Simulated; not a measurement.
Results of a calculation; reference values are marked as such.
Problem. The mean radii <r> (bohr) of the occupied orbitals of an atom or ion are listed with their occupations. Code: a radial shooting solver on a logarithmic mesh with Libxc functionals. Model: non-relativistic Kohn-Sham, TPSS, spin-polarised, spherical densities, point nucleus; meta-GGA in the generalised Kohn-Sham scheme.

orbital  occ.      <r>
1s down     1  0.01574
1s up       1  0.01574
2s up       1  0.06579
2s down     1  0.06579
2p up       3  0.05546
2p down     3  0.05546
3s up       1   0.1632
3s down     1   0.1632
3p up       3   0.1547
3p down     3   0.1546
3d up       5   0.1338
3d down     5   0.1338
4s up       1   0.3455
4s down     1   0.3455
4p up       3   0.3442
4p down     3   0.3442
4d up       5   0.3389
4d down     5   0.3389
4f up       7   0.3225
4f down     7   0.3224
5s up       1   0.7063
5s down     1   0.7042
5p up       3   0.7335
5p down     3   0.7311
5d up       5   0.8062
5d down     5   0.8038
6s up       1    1.557
6s down     1    1.588
6p up       3    1.724
6p down     3    1.765
5f up       7    1.098

Name the element and its charge. Open shells, if any, are filled with parallel spins first.

Solution. Z = 96, curium, charge +3: Cm3+ in [Rn] 5f7. The 1s radius gives Z: for a bare nucleus <r> = 1.5/Z, 0.01562 bohr for Z = 96, and screening makes it slightly larger (0.01574 here). The occupations add up to 93, and the charge is Z minus that.

Time and hardware: the run behind this took 0.24 s of wall time on one thread (processor not recorded).
